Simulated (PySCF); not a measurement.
Ga(Cl)(OH)2(SH2) (ClGaH4O2S), SMILES S.[Cl][Ga]([OH])[OH] (of its parts, which are bonded in the computed structure), neutral, multiplicity 1.

Geometry: B3LYP-D3(BJ)/def2-SVP. The structure was generated by enumeration; whether it is a known compound was not checked. One conformer was computed; it need not be the lowest.

These are PySCF with B3LYP/def2-TZVP values and carry that method's errors.

The molecule is in vacuum.

```json
{
 "total_energy": "-2936.41012 hartree",
 "point_group": "Cs",
 "highest_occupied_level": "-8.19 eV",
 "lowest_empty_level": "-0.81 eV",
 "orbital_gap": "7.38 eV",
 "dipole_moment": "2.26 D",
 "quadrupole, principal values (traceless, Buckingham form, about the centre of nuclear charge)": "-13.53, 6.46, 7.07 D·Å",
 "mean_static_polarisability": "66.7 bohr³ (9.88 Å³)",
 "polarisability_principal_values": "61.8, 61.8, 76.4 bohr³"
}
```
